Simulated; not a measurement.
Problem. All-electron atom: Cf0.5+ in [Rn] 5f10.5 7s1 (fractional occupations, a model configuration). All-electron calculation, scalar-relativistic Kohn-Sham, PBE, spin-unpolarised, spherical densities, finite nucleus; Fermi nuclear charge, rms radius 5.84 fm (estimated from 0.836 A^(1/3) + 0.57 fm). Program: a radial shooting solver on a logarithmic mesh with Libxc functionals. Some entries of the table are withheld. Estimate them.

| orbital | occ. | eigenvalue (eV) | <r> (bohr) |
|---|---|---|---|
| 1s | 2 | -135486.6 | 0.01240 |
| 2s | 2 | -25967.91 | 0.05199 |
| 2p | 6 | -21068.21 | 0.04935 |
| 3s | 2 | -6687.301 | (1) |
| 3p | 6 | -5346.667 | 0.1400 |
| 3d | 10 | -4292.707 | 0.1278 |
| 4s | 2 | -1764.683 | 0.2889 |
| 4p | 6 | -1327.774 | 0.3140 |
| 4d | 10 | -926.4699 | (2) |
| 4f | 14 | -515.4667 | 0.3156 |
| 5s | 2 | -401.6065 | 0.5895 |
| 5p | 6 | -262.5465 | (3) |
| 5d | 10 | (4) | 0.7737 |
| 6s | 2 | -57.0017 | 1.309 |
| 6p | 6 | -25.4886 | (5) |
| 7s | 1 | -5.9380 | 3.880 |
| 5f | 10.5 | -4.8823 | 1.237 |

Solution. 
(1) 3s <r> (bohr): 0.1343
(2) 4d <r> (bohr): 0.3247
(3) 5p <r> (bohr): 0.6672
(4) 5d eigenvalue (eV): -126.8436
(5) 6p <r> (bohr): 1.676

Run time: the run behind this needed 0.14 s of wall time on one thread (processor not recorded).
